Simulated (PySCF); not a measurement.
Pd(PH3)2(C2H4), C2H10P2Pd (singlet state).
Cartesian coordinates in Å at the PBE0-D3(BJ)/def2-SVP level; atoms count from 1:
```
atom  x, y, z in Å
Pd1   -0.0308   -0.0227   -0.0039
P2     2.1686    0.0917    0.6704
H3     3.0808    1.1208    0.2885
H4     3.0801   -0.9755    0.4219
H5     2.4525    0.1850    2.0635
P6    -0.6873    2.0790   -0.6800
H7     0.0333    2.7640   -1.7021
H8    -0.6789    3.1719    0.2354
H9    -1.9750    2.3774   -1.2159
C10   -1.7137   -1.3352   -0.2515
C11   -0.6329   -2.0744    0.2415
H12   -2.5219   -1.0205    0.4169
H13   -1.9798   -1.3810   -1.3128
H14   -0.0416   -2.7073   -0.4283
H15   -0.5862   -2.3492    1.3004
```

Method: PBE0-D3(BJ)/def2-SVP geometry optimisation, gas phase, def2 core potentials past Kr in PySCF 2.14.0.

Problem. Which atoms are bound to Pd1, and at what distances?

Solution. 4 atoms: C10 2.149 Å, C11 2.152 Å, P2 2.303 Å, P6 2.303 Å. The nearest atom not counted as bound is H13, at 2.71 Å (others tie with it).

Problem. List the angles at Pd1.

Solution. 
| angle | degrees | distance of the outer atoms (Å) |
| --- | --- | --- |
| P6–Pd1–C11 | 145.4 | 4.25 |
| P2–Pd1–C10 | 144.3 | 4.24 |
| P2–Pd1–P6 | 108.2 | 3.73 |
| P6–Pd1–C10 | 107.5 | 3.59 |
| P2–Pd1–C11 | 106.3 | 3.57 |
| C10–Pd1–C11 | 38.0 | 1.40 |

Problem. Describe the arrangement about Pd1 in numbers.

Solution. Angles from 38.0° to 145.4°; τ4 = (360° − α − β)/141° = 0.50 with α and β the two widest (0 for a square, 1 for a tetrahedron). Some of the bound atoms are bonded to each other.

Problem. What are the other bond lengths?

Solution. P2–H3 and 5 like bonds 1.426 Å; C10–C11 1.399 Å; C10–H12 and 3 like bonds 1.095 Å.

Problem. Give some angles away from the centre.

Solution. Pd1–C10–C11 71.2°.

Problem. What are the rotational constants (commonest isotopes, rigid rotor)?

Solution. A = 1977, B = 1803, C = 971.9 MHz: an asymmetric top.

Charge 0, singlet. Not checked by PBE0-D3(BJ)/def2-SVP frequencies.

Run time: the PBE0-D3(BJ)/def2-SVP geometry optimisation behind this (15 atoms in its input) needed 2.2 min of wall time on one thread of Arm Neoverse V2, with a peak memory of 0.56 GiB. The host was shared, so the time is rough.
